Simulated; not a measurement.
Reactions of CH$_{9}$AlSiSn, SMILES `[CH3][AlH][SnH2][SiH3]`.

Computed with an electronic-structure code on PBE0-D4/def2-TZVP structures; ΔE is electronic, products minus reactants. CCSD(T)/CBS is the MP2 limit (def2-TZVPP, def2-QZVPP) plus CCSD(T) − MP2 in def2-TZVPP, frozen cores. This one scheme is used for every species. Functionals use def2-TZVPP. Elements past krypton have def2 core potentials. For Sn, Te outer-core shells are correlated without core-valence functions, which leaves a few kJ/mol of doubt a bond. One conformer a species, not always the lowest.

| reaction | HF/CBS(def2) (kJ/mol) | CCSD/CBS(def2) (kJ/mol) | MP2/CBS(def2) (kJ/mol) | PBE-D4 (kJ/mol) | CCSD(T)/CBS(def2) (kJ/mol) |
| --- | --- | --- | --- | --- | --- |
| `[CH3][AlH][SnH2][SiH3]` + `[SiH3][TeH]` → `[CH3][AlH][Te][SiH3]` + `[SiH3][SnH3]` | -87 | -81 | -90 | -78 | -83 |
| `[CH3][AlH][SnH2][SiH3]` + `N#CBF` → `F[BH][SnH2][SiH3]` + `[CH3][AlH][C]#N` | 23 | 26 | 28 | 35 | 26 |
| `[CH3][AlH][SnH2][SiH3]` + `N[SiH2]C(O)F` → `[CH3][AlH][SnH2][OH]` + `N[SiH2]C(F)[SiH3]` | -26 | -21 | -24 | -1 | -19 |
| `[CH3][AlH][SnH2][SiH3]` + `C[SiH](O)CF` → `C[SiH]([SiH3])CF` + `[CH3][AlH][SnH2][OH]` | 124 | 117 | 121 | 102 | 115 |
| `[CH3][AlH][SnH2][SiH3]` + `CBCC` → `[CH3][SnH2][SiH3]` + `CC[BH][AlH][CH3]` | 117 | 115 | 119 | 119 | 114 |
| `[CH3][AlH][SnH2][SiH3]` + `[OH][Al]([OH])[Cl]` → `[OH][Al]([Cl])[O][SiH3]` + `[CH3][AlH][SnH3]` | -109 | -76 | -71 | -51 | -71 |
| `[CH3][AlH][SnH2][SiH3]` + `CC#CS` → `CC#CS[SiH3]` + `[CH3][AlH][SnH3]` | -33 | -23 | -28 | -21 | -24 |
| `[CH3][AlH][SnH2][SiH3]` + `[SiH3]N[SiH3]` → `[SiH3][SnH3]` + `[CH3][AlH][N]([SiH3])[SiH3]` | -61 | -58 | -60 | -52 | -59 |
| `[CH3][AlH][SnH2][SiH3]` + `BC(=C)C` → `C=[C](C)[AlH][CH3]` + `[BH2][SnH2][SiH3]` | 78 | 77 | 79 | 82 | 77 |
| `[CH3][AlH][SnH2][SiH3]` + `C[NH][SnH2][OH]` → `C[NH][SnH2][SiH3]` + `[CH3][AlH][SnH2][OH]` | 19 | 20 | 23 | 16 | 20 |

Largest T1 diagnostic: 0.015, for `N#CBF`.

Wall times of runs on species here (5 to 15 atoms): PBE-D4/def2-TZVPP single point (27 runs), 1.2 to 3.6 s each on 2 to 4 threads, plus one NVIDIA H100 GPU for one of the runs; CCSD(T)/def2-TZVPP single point (27 runs), 3.4 s to 19 min each on 2 to 4 threads, plus one NVIDIA H100 GPU for 4 of the runs. They ran on various AMD EPYC, Arm Neoverse and Intel Xeon processors (where recorded). Some hosts and some GPUs were shared, so the times are rough. The program was a development build.
